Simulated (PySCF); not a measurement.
## Dipole moment and polarisability of `CSS[C@@H](C)CF`

Compound: C4H9FS2.
Atom-mapped SMILES: `[CH3:1][S:2][S:3][C@@H:4]([CH3:5])[CH2:6][F:7]` (hydrogens: H8, H9, H10 on C1; H11 on C4; H12, H13, H14 on C5; H15, H16 on C6)

Cartesian coordinates in Å at the GFN2-xTB level; atoms count from 1:
```
atom  x, y, z in Å
C1     2.7453    0.4877   -0.0469
S2     1.7082   -1.0081    0.1148
S3     0.4728   -0.8524   -1.4818
C4    -1.1085   -0.2037   -0.7640
C5    -1.8112   -1.3020    0.0135
C6    -0.8798    1.0190    0.1055
F7    -0.3439    2.0566   -0.6139
H8     3.3525    0.5330    0.8508
H9     2.1177    1.3686   -0.1278
H10    3.3762    0.3877   -0.9242
H11   -1.6725    0.0772   -1.6562
H12   -1.2119   -1.5937    0.8745
H13   -2.7846   -0.9618    0.3614
H14   -1.9521   -2.1744   -0.6191
H15   -1.8299    1.3772    0.5168
H16   -0.1857    0.7981    0.9250
```

Level: CAM-B3LYP/def2-SVPD (PySCF), static field, nuclei fixed, core orbitals frozen in the response. The polarisability tensor in these axes (au):

```
x   108.60   2.98   4.68
y     2.98  84.30   1.69
z     4.68   1.69  82.30
```

Problem. What are the eigenvalues, a third of the trace, and Δα (Δα² = ½Σ(αi − αj)² over the three pairs)?

Solution. Principal values 81.03, 84.36 and 109.81 au; mean 91.73 au = 13.59 Å³ = 15.12 × 10⁻⁴⁰ C²·m²/J; Δα = 27.28 au (30 % of the mean).

Problem. What is the dipole moment, and where does it point?

Solution. (-1.12, 0.27, 1.33) D, 1.76 D in size, pointing from the negative to the positive side. Measured along this direction, the outermost atoms are H10 at the negative end and H13 at the positive end.

Problem. Find the Langevin capture rate constant for NO+ (29.998 u) meeting this molecule (140.013 u), k = 2.342 × 10⁻⁹ cm³/s × √(α in Å³ / reduced mass in u).

Solution. The reduced mass is 24.70 u, so k = 1.74 × 10⁻⁹ cm³/s. The formula leaves out the permanent dipole, which adds to the capture rate.

Problem. Refractivity n − 1 of an ideal gas of it at 500 K and 1 atm, from the electronic α?

Solution. N = p/kT = 1.4678 × 10¹⁹ cm⁻³, so n − 1 = 2π × N × 13.59 × 10⁻²⁴ cm³ = 1254 × 10⁻⁶ at long wavelengths.

Problem. Form Σ f/ω² (atomic units) for the 8 lowest TDDFT singlets, given as eV and f, and set it beside the mean polarisability, which is this sum over all singlets: 4.89, 0.0017; 5.26, 0.0121; 6.20, 0.0035; 6.29, 0.0055; 6.58, 0.0030; 6.75, 0.0148; 6.94, 0.1028; 7.06, 0.0225.

Solution. They add up to 2.75 au, 3.0 % of the 91.73 au; the largest single term is 1.58 au, from the state at 6.94 eV. Terms in order: 0.05, 0.32, 0.07, 0.10, 0.05, 0.24, 1.58, 0.33 au. Higher excitations give the rest. The strengths listed sum to 0.166.

Problem. Give the eigenvalues of the traceless quadrupole moment Θ = ½Σq(3rr − r²1), origin at the centre of nuclear charge.

Solution. -11.23, -0.80, 12.03 D·Å. The values depend on the origin, since the dipole doesn't vanish. The electronic extent ⟨r²⟩ about the same centre is 1192 bohr², a root-mean-square distance of 2.12 Å for the 74 electrons.

Problem. Molar refractivity from α?

Solution. Lorentz–Lorenz: R = (4π/3)N_A α = 2.5225 cm³/(mol·Å³) × 13.59 Å³ = 34.3 cm³/mol, in the limit of long wavelengths.

Geometry: GFN2-xTB, one conformer, isolated molecule.

Run time: the TDDFT CAM-B3LYP/def2-SVPD run behind this (16 atoms in its input) needed 50 s on one thread (processor not recorded).
